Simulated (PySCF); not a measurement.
# NMR problem set

One computed conformer, relativity neglected, isolated molecule, equivalent nuclei averaged. J couplings at B3LYP/pcJ-1 (spin–dipole term left out of most H,H and C,H couplings); GFN2-xTB structure; shieldings: GIAO PBE0/pcSseg-1; PySCF 2.14.

Referencing at the same level of theory: ¹H (31.72 ppm), ¹³C (186.93 ppm) vs TMS. Multiplet labels drop J under 1 Hz and among equivalent protons, and merge close values. Unscaled 3J(H,H) run several per cent high. Splittings of carbon signals by F and P are missing where no couplings were computed. Where no couplings were computed, multiplicities follow the n + 1 count of equivalent neighbours, and m marks all less simple cases (inequivalent or close neighbours, rings, F or P nearby). Vicinal couplings that depend on rotamer populations or ring flexing (ring, CH–CH, X–H and H–F types) are those of the one conformer. One-bond C–F couplings are unscaled and too large by tens of Hz. Shifts are as computed. Against solution values, carbons near 30 ppm lie about +3 ppm off and those near 130 ppm about +5 ppm. Of 1211 compounds with measured shifts, 218 miss one by over three times the rms of a fit or turn the order of signals round; such compounds aren't used in these exercises.

(1) C₆H₉FO. ¹H NMR (400 MHz, computed): δ 6.78 (m, 1H), 5.86 (br s, 1H), 5.28 (br s, 1H), 4.21 (s, 3H), 1.80 (s, 3H). ¹³C{¹H} NMR (computed): δ 147.5 (C), 142.0 (C), 141.5 (CH), 121.8 (CH2), 59.8 (CH3), 21.0 (CH3). Give a structure.

(2) C₄H₄FNO. ¹H NMR (600 MHz, computed): δ 6.15 (ddd, J = 76.6, 5.1, 2.5 Hz, 1H), 4.98 (ddd, J = 10.4, 8.7, 5.1 Hz, 1H), 3.25 (m, 1H), 2.94 (m, 1H). ¹³C{¹H} NMR (computed): δ 122.0 (C), 115.5 (CH, d, J = 312.4 Hz), 62.5 (CH, d, J = 4.6 Hz), 39.5 (CH2, d, J = 26.6 Hz). Identify the compound.

## Answers

(1) `C=C(C)/C(=C/F)OC`. The formula gives 2 degrees of unsaturation (no ring in the answer). 6 carbon signals for 6 carbons: no two carbons are equivalent. Carbon types of the structure: 2 × C, 1 × CH, 1 × CH2, 2 × CH3, which accounts for all hydrogens. δC 147.5: alkene carbon bearing oxygen; an sp2 carbon further deshielded by the attached heteroatom. δC 142.0: fully substituted alkene carbon; an sp2 carbon of a C=C bond. δC 141.5: β carbon of an enol-ether or enamine type C=C. δC 121.8: terminal =CH2 carbon; as expected for a trigonal carbon in a double bond.

The shifts were computed for this structure.

(2) `F[C@H]1C[C@@H](C#N)O1`. Rings plus π bonds: 3 (1 ring in the answer). 4 carbon signals for 4 carbons: no two carbons are equivalent. Carbon types of the structure: 1 × C, 2 × CH, 1 × CH2, which accounts for all hydrogens. δC 122.0: nitrile carbon; typical of a nitrile. δC 115.5: sp3 CH bonded to F and O; 2 electronegative neighbours deshield it. δC 62.5: sp3 CH bonded to O, α to a nitrile; deshielded by the electronegative neighbour. δH 4.98: hydrogen on an sp3 CH bonded to O, α to a nitrile; its carbon carries O, an electronegative neighbour.

This is the structure that produced the data.

Wall-clock times: PBE0/pcSseg-1 NMR shielding (2 runs, 11 to 17 atoms), 12 to 22 s each; B3LYP/pcJ-1 indirect spin-spin coupling (11 atoms), 34 s. They ran on one thread (processor not recorded). Each time covers all that its run computed.
